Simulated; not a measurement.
Np44+, configuration [Kr] 4d10 4f3 (the NIST ground configuration). Method: Dirac Kohn-Sham, LB94 model potential, spin-unpolarised, spherical densities, finite nucleus; open shells fill j = l - 1/2 first; Fermi nuclear charge, rms radius 5.7436 fm; computed with a radial shooting solver on a logarithmic mesh with Libxc functionals.

Spin-orbit splittings of the eigenvalues, e(l+1/2) - e(l-1/2), with zeta = 2 splitting/(2l+1) and mean radii in bohr:

shell  occ.  splitting (eV)  zeta (eV)  <r> j=l-1/2  <r> j=l+1/2
2p        6            4069       2712      0.04483      0.05520
3p        6           950.3      633.5       0.1350       0.1531
3d       10           192.2      76.87       0.1319       0.1372
4p        6           284.0      189.4       0.2960       0.3263
4d       10           55.98      22.39       0.3155       0.3239
4f        3           16.88      4.822       0.2958       0.2995
5p        0           114.4      76.30       0.5362       0.5756

Run time: the run behind this needed 0.25 s on one thread (processor not recorded).
